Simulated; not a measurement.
Q: Th+, 89 electrons, occupied as [Rn] 6d1 7s2. All-electron calculation, Dirac Kohn-Sham, PBE, spin-unpolarised, spherical densities, point nucleus; open shells are shared between the two j in proportion to 2j + 1; speed of light set to 685.18 atomic units (5 times the physical value, a model run). Program: a radial shooting solver on a logarithmic mesh with Libxc functionals. Some entries of the table are withheld. Estimate them.

orbital  occ.  eigenvalue (Ry)  <1/r> (bohr^-1)
1s1/2       2        -7085.409            90.22
2s1/2       2        -1226.271            21.41
2p1/2       2              (1)            21.45
2p3/2       4              (2)            21.27
3s1/2       2        -307.0196            8.391
3p1/2       2        -287.1365            8.353
3p3/2       4        -285.4576            8.304
3d3/2       4        -248.5013            8.250
3d5/2       6        -248.0406            8.235
4s1/2       2        -76.86933            3.773
4p1/2       2              (3)            3.694
4p3/2       4              (4)            3.676
4d3/2       4        -50.54257            3.520
4d5/2       6        -50.43643            3.515
4f5/2       6        -27.27799            3.265
4f7/2       8        -27.24815            3.263
5s1/2       2        -17.29933              (5)
5p1/2       2        -13.85681              (6)
5p3/2       4        -13.75845              (7)
5d3/2       4         -7.82238            1.429
5d5/2       6         -7.80240            1.427
6s1/2       2         -3.24188           0.7539
6p1/2       2         -2.25434           0.6727
6p3/2       4         -2.23722           0.6700
6d3/2     0.4         -0.83583           0.4788
6d5/2     0.6         -0.83369           0.4780
7s1/2       2         -0.66087           0.3037
7p1/2       0         -0.45328           0.2549
7p3/2       0         -0.45103           0.2540

A: 
(1) 2p1/2 eigenvalue (Ry): -1185.294
(2) 2p3/2 eigenvalue (Ry): -1177.825
(3) 4p1/2 eigenvalue (Ry): -67.78772
(4) 4p3/2 eigenvalue (Ry): -67.36093
(5) 5s1/2 <1/r> (bohr^-1): 1.728
(6) 5p1/2 <1/r> (bohr^-1): 1.638
(7) 5p3/2 <1/r> (bohr^-1): 1.631

The run behind this took 0.21 s (wall time) on one thread of Arm Neoverse V2. The host was shared with other jobs, which can slow a run.
